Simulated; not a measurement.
Relaxation of CH7Si2 (intended: SMILES [SiH3][CH][SiH3]; all coordinates scaled by 1.25). Method: PBE0/def2-TZVP, unrestricted.

Input:
```yaml
crystal:
  periodic: [false, false, false]
  atoms:
    - { symbol: Si, position_ang: [2.068, 0.265, 0.3278] }
    - { symbol: C, position_ang: [0.094, -0.4484, -0.6746] }
    - { symbol: Si, position_ang: [-2.1061, -0.082, -0.017] }
    - { symbol: H, position_ang: [3.4204, -0.898, -0.0941] }
    - { symbol: H, position_ang: [2.5211, 1.9351, -0.2909] }
    - { symbol: H, position_ang: [1.8674, 0.3474, 2.1439] }
    - { symbol: H, position_ang: [0.2435, -1.1564, -1.8219] }
    - { symbol: H, position_ang: [-3.0601, -1.6434, -0.1719] }
    - { symbol: H, position_ang: [-2.8895, 1.1709, -1.1117] }
    - { symbol: H, position_ang: [-2.1587, 0.5099, 1.7104] }
basis:
  gaussian: { orbitals: def2-TZVP }
hamiltonian:
  xc: pbe0
magnetization:
  spin_polarized: true
  initial_magnetization: 1
relax:
  f_tol: 0.004
  max_steps: 150
  escape_saddle: false
```

Output:

```
[...]
integrals: 0.06 GiB planned
1024 factors; their error is unknown
mean field: 0.75 GiB planned
mean field -16897.33231596 eV, -620.9655091884 hartree, gradient 2.6e-5 eV, S^2 0.754893; 0 other end points of the search recorded, 0 dependent functions left out
the calculation of the forces begins
reference -16897.33235155 eV, -620.9655104961 hartree; 21, 20 occupied and 126, 127 virtual orbitals, 1024 factors
relax step  16: F+E_penalty+E_count = -16897.33231596 eV  Δ(F+E_penalty+E_count) = -1.140e-4 eV  max|allowed force component| = 1.813e-2 eV/Å  Δτ_max = 0.0185 Å  (31 SCF iters, accepted)
these checks for a lower state are left out or cut short: starts, cluster_reference, orbital_swaps, neighbouring_geometries, increment
integrals: 0.06 GiB planned
1024 factors; their error is unknown
mean field: 0.75 GiB planned
mean field evaluation 128: about -16897.3324 eV, gradient 9.1e-4 eV
mean field -16897.33236282 eV, -620.9655109105 hartree, gradient 1.8e-5 eV, S^2 0.754895; 0 other end points of the search recorded, 0 dependent functions left out
the calculation of the forces begins
reference -16897.33239838 eV, -620.9655122171 hartree; 21, 20 occupied and 126, 127 virtual orbitals, 1024 factors
relax step  17: F+E_penalty+E_count = -16897.33236282 eV  Δ(F+E_penalty+E_count) = -4.686e-5 eV  max|allowed force component| = 1.153e-2 eV/Å  Δτ_max = 0.0107 Å  (25 SCF iters, accepted)
these checks for a lower state are left out or cut short: starts, cluster_reference, orbital_swaps, neighbouring_geometries, increment
integrals: 0.06 GiB planned
1024 factors; their error is unknown
mean field: 0.75 GiB planned
mean field -16897.33243091 eV, -620.9655134126 hartree, gradient 2.6e-5 eV, S^2 0.754897; 0 other end points of the search recorded, 0 dependent functions left out
the calculation of the forces begins
reference -16897.33246637 eV, -620.9655147157 hartree; 21, 20 occupied and 126, 127 virtual orbitals, 1024 factors
relax step  18: F+E_penalty+E_count = -16897.33243091 eV  Δ(F+E_penalty+E_count) = -6.809e-5 eV  max|allowed force component| = 1.310e-2 eV/Å  Δτ_max = 0.0348 Å  (30 SCF iters, accepted)
these checks for a lower state are left out or cut short: starts, cluster_reference, orbital_swaps, neighbouring_geometries, increment
integrals: 0.06 GiB planned
1024 factors; their error is unknown
mean field: 0.75 GiB planned
mean field -16897.33246093 eV, -620.9655145160 hartree, gradient 2.2e-5 eV, S^2 0.754897; 0 other end points of the search recorded, 0 dependent functions left out
the calculation of the forces begins
reference -16897.33249637 eV, -620.9655158184 hartree; 21, 20 occupied and 126, 127 virtual orbitals, 1024 factors
relax step  19: F+E_penalty+E_count = -16897.33246093 eV  Δ(F+E_penalty+E_count) = -3.002e-5 eV  max|allowed force component| = 9.251e-3 eV/Å  Δτ_max = 0.0059 Å  (25 SCF iters, accepted)
these checks for a lower state are left out or cut short: starts, cluster_reference, orbital_swaps, neighbouring_geometries, increment
integrals: 0.06 GiB planned
1024 factors; their error is unknown
mean field: 0.75 GiB planned
mean field -16897.33254187 eV, -620.9655174903 hartree, gradient 2.6e-5 eV, S^2 0.754895; 0 other end points of the search recorded, 0 dependent functions left out
the calculation of the forces begins
reference -16897.33257725 eV, -620.9655187905 hartree; 21, 20 occupied and 126, 127 virtual orbitals, 1024 factors
relax step  20: F+E_penalty+E_count = -16897.33254187 eV  Δ(F+E_penalty+E_count) = -8.093e-5 eV  max|allowed force component| = 1.030e-2 eV/Å  Δτ_max = 0.0287 Å  (31 SCF iters, accepted)
these checks for a lower state are left out or cut short: starts, cluster_reference, orbital_swaps, neighbouring_geometries, increment
integrals: 0.06 GiB planned
1024 factors; their error is unknown
mean field: 0.75 GiB planned
mean field -16897.33260944 eV, -620.9655199735 hartree, gradient 2.7e-5 eV, S^2 0.754896; 0 other end points of the search recorded, 0 dependent functions left out
the calculation of the forces begins
reference -16897.33264477 eV, -620.9655212718 hartree; 21, 20 occupied and 126, 127 virtual orbitals, 1024 factors
relax step  21: F+E_penalty+E_count = -16897.33260944 eV  Δ(F+E_penalty+E_count) = -6.757e-5 eV  max|allowed force component| = 1.639e-2 eV/Å  Δτ_max = 0.0430 Å  (30 SCF iters, accepted)
these checks for a lower state are left out or cut short: starts, cluster_reference, orbital_swaps, neighbouring_geometries, increment
integrals: 0.06 GiB planned
1024 factors; their error is unknown
mean field: 0.75 GiB planned
mean field evaluation 160: about -16897.3326 eV, gradient 1.3e-1 eV
mean field -16897.33263909 eV, -620.9655210631 hartree, gradient 2.5e-5 eV, S^2 0.754897; 0 other end points of the search recorded, 0 dependent functions left out
the calculation of the forces begins
reference -16897.33267441 eV, -620.9655223613 hartree; 21, 20 occupied and 126, 127 virtual orbitals, 1024 factors
relax step  22: F+E_penalty+E_count = -16897.33263909 eV  Δ(F+E_penalty+E_count) = -2.965e-5 eV  max|allowed force component| = 1.567e-2 eV/Å  Δτ_max = 0.0149 Å  (32 SCF iters, accepted)
these checks for a lower state are left out or cut short: starts, cluster_reference, orbital_swaps, neighbouring_geometries, increment
integrals: 0.06 GiB planned
1024 factors; their error is unknown
mean field: 0.75 GiB planned
mean field -16897.33267183 eV, -620.9655222665 hartree, gradient 2.5e-5 eV, S^2 0.754896; 0 other end points of the search recorded, 0 dependent functions left out
the calculation of the forces begins
reference -16897.33270716 eV, -620.9655235647 hartree; 21, 20 occupied and 126, 127 virtual orbitals, 1024 factors
relax step  23: F+E_penalty+E_count = -16897.33267183 eV  Δ(F+E_penalty+E_count) = -3.274e-5 eV  max|allowed force component| = 8.451e-3 eV/Å  Δτ_max = 0.0164 Å  (31 SCF iters, accepted)
these checks for a lower state are left out or cut short: starts, cluster_reference, orbital_swaps, neighbouring_geometries, increment
integrals: 0.06 GiB planned
1024 factors; their error is unknown
mean field: 0.75 GiB planned
mean field -16897.33268426 eV, -620.9655227232 hartree, gradient 2.5e-5 eV, S^2 0.754896; 0 other end points of the search recorded, 0 dependent functions left out
the calculation of the forces begins
reference -16897.33271959 eV, -620.9655240214 hartree; 21, 20 occupied and 126, 127 virtual orbitals, 1024 factors
relax step  24: F+E_penalty+E_count = -16897.33268426 eV  Δ(F+E_penalty+E_count) = -1.243e-5 eV  max|allowed force component| = 6.096e-3 eV/Å  Δτ_max = 0.0080 Å  (26 SCF iters, accepted)
these checks for a lower state are left out or cut short: starts, cluster_reference, orbital_swaps, neighbouring_geometries, increment
integrals: 0.06 GiB planned
1024 factors; their error is unknown
mean field: 0.75 GiB planned
mean field -16897.33268705 eV, -620.9655228258 hartree, gradient 1.8e-5 eV, S^2 0.754895; 0 other end points of the search recorded, 0 dependent functions left out
the calculation of the forces begins
reference -16897.33272238 eV, -620.9655241241 hartree; 21, 20 occupied and 126, 127 virtual orbitals, 1024 factors
relax step  25: F+E_penalty+E_count = -16897.33268705 eV  Δ(F+E_penalty+E_count) = -2.793e-6 eV  max|allowed force component| = 2.435e-3 eV/Å  Δτ_max = 0.0045 Å  (24 SCF iters, accepted)
integrals: 0.06 GiB planned
1024 factors; their error is unknown
mean field: 0.75 GiB planned
mean field evaluation 192: about -16897.2673 eV, gradient 6.7e-2 eV
mean field -16897.33268705 eV, -620.9655228258 hartree, gradient 2.0e-5 eV, S^2 0.754895; 1 other end points of the search recorded, 0 dependent functions left out
the calculation of the forces begins
reference -16897.33272238 eV, -620.9655241241 hartree; 21, 20 occupied and 126, 127 virtual orbitals, 1024 factors
Total energy: -16897.33272238 eV, -620.9655241241 hartree
Atom 0 at     1.630592     0.207415     0.260200 Å, force     0.001233    -0.000678     0.000176 eV/Å
Atom 1 at     0.068023    -0.180495    -0.642890 Å, force     0.000742     0.000209    -0.002435 eV/Å
Atom 2 at    -1.658966    -0.131919     0.007240 Å, force    -0.001115    -0.001084     0.000364 eV/Å
Atom 3 at     2.536682    -0.975918     0.264110 Å, force     0.000226    -0.000132    -0.000364 eV/Å
Atom 4 at     2.355177     1.324479    -0.409400 Å, force    -0.000259     0.000085     0.000111 eV/Å
Atom 5 at     1.340069     0.595205     1.664510 Å, force    -0.000705     0.000676     0.000769 eV/Å
Atom 6 at     0.178626    -0.474311    -1.687609 Å, force     0.000175    -0.000076     0.000522 eV/Å
Atom 7 at    -2.297150    -1.473567    -0.110741 Å, force    -0.000320    -0.000353    -0.000272 eV/Å
Atom 8 at    -2.484425     0.827713    -0.779501 Å, force     0.000085     0.000354     0.000376 eV/Å
Atom 9 at    -1.668626     0.281498     1.434080 Å, force    -0.000062     0.001000     0.000753 eV/Å
Dipole moment:     0.012559    -0.033336    -0.119158 e Å
```

Vibrations at the relaxed geometry, end of the output:

```
Atom 1 at     0.068023    -0.180495    -0.642890 Å, force     0.000746     0.000289    -0.002311 eV/Å
Atom 2 at    -1.658966    -0.131919     0.007241 Å, force    -0.001173    -0.001124     0.000291 eV/Å
Atom 3 at     2.536681    -0.975918     0.264111 Å, force     0.000231    -0.000130    -0.000334 eV/Å
Atom 4 at     2.355176     1.324479    -0.409400 Å, force    -0.000253     0.000099     0.000144 eV/Å
Atom 5 at     1.340069     0.595205     1.664510 Å, force    -0.000803     0.000675     0.000732 eV/Å
Atom 6 at     0.178626    -0.474311    -1.687609 Å, force     0.000181    -0.000096     0.000477 eV/Å
Atom 7 at    -2.297150    -1.473567    -0.110741 Å, force    -0.000333    -0.000359    -0.000246 eV/Å
Atom 8 at    -2.484425     0.827713    -0.779501 Å, force     0.000070     0.000363     0.000408 eV/Å
Atom 9 at    -1.668626     0.281498     1.434080 Å, force     0.000046     0.001012     0.000733 eV/Å
Dipole moment:     0.012558    -0.033333    -0.119154 e Å
Vibrations: 42.15 63.30 174.85 446.26 524.03 565.76 580.36 679.91 773.21 866.36 906.82 937.80 938.87 938.89 941.30 950.78 1094.56 2199.51 2199.99 2201.80 2206.67 2230.43 2237.60 3137.29 cm⁻¹, zero-point energy 1.725767 eV
```

Outcome: the intended bonds are there; minimum. Another start of this set ends 14.2 kcal/mol lower at this level (C[SiH][SiH3]; C1). <S²> = 0.75. Bonds are judged by distance (1.2 times the sum of covalent radii, 1.32 for bridging hydrogen, 1.5 where pieces are held stiffly; atoms across a flat four-ring of two O, N, S or halogen bridges, and doubly bridged s-block atoms, are not joined).
